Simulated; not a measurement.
One start relaxed at several levels (unnamed code in def2-TZVP with def2 ECPs; PBE unrestricted, r2SCAN unrestricted, B3LYP (VWN5) unrestricted, PBE0 unrestricted): [WCl5]+, multiplicity 1.

```xyz
6

W      0.0095     0.0051     0.0060
Cl     1.8414    -0.3873    -1.1029
Cl     0.9135    -0.9500     1.8074
Cl    -0.8851     0.9535    -1.8266
Cl    -1.6387    -1.5069     0.0263
Cl    -0.2406     1.8857     1.0898
```
Charge +1, spin multiplicity 1.

Bonds are judged by distance (1.2 times the sum of covalent radii, 1.32 for bridging hydrogen, 1.5 where pieces are held stiffly; atoms across a flat four-ring of two O, N, S or halogen bridges, and doubly bridged s-block atoms, are not joined).

```json
[
 {"level": "PBE", "first stationary point": "minimum", "lowering from it (kcal/mol)": "0.0", "final structure": "same bonds, trigonal bipyramidal", "point group": "D3h", "Cl–W bonds (Å)": "2.222 to 2.271", "lowest mode (cm⁻¹)": "63", "rough cost (core-s, shared machine)": "300"},
 {"level": "r2SCAN", "first stationary point": "minimum", "lowering from it (kcal/mol)": "0.0", "final structure": "same bonds, trigonal bipyramidal", "point group": "D3h", "Cl–W bonds (Å)": "2.212 to 2.260", "lowest mode (cm⁻¹)": "66", "rough cost (core-s, shared machine)": "700"},
 {"level": "B3LYP (VWN5)", "first stationary point": "minimum", "lowering from it (kcal/mol)": "0.0", "final structure": "same bonds, trigonal bipyramidal", "point group": "D3h", "Cl–W bonds (Å)": "2.223 to 2.269", "lowest mode (cm⁻¹)": "62", "rough cost (core-s, shared machine)": "1000"},
 {"level": "PBE0", "first stationary point": "minimum", "lowering from it (kcal/mol)": "0.0", "final structure": "same bonds, trigonal bipyramidal", "point group": "D3h", "Cl–W bonds (Å)": "2.202 to 2.246", "lowest mode (cm⁻¹)": "62", "rough cost (core-s, shared machine)": "1000"}
]
```

No other multiplicity that converged ends lower. At the end point <S²> = 0.00. Spin–orbit coupling is left out, which matters for heavy atoms.
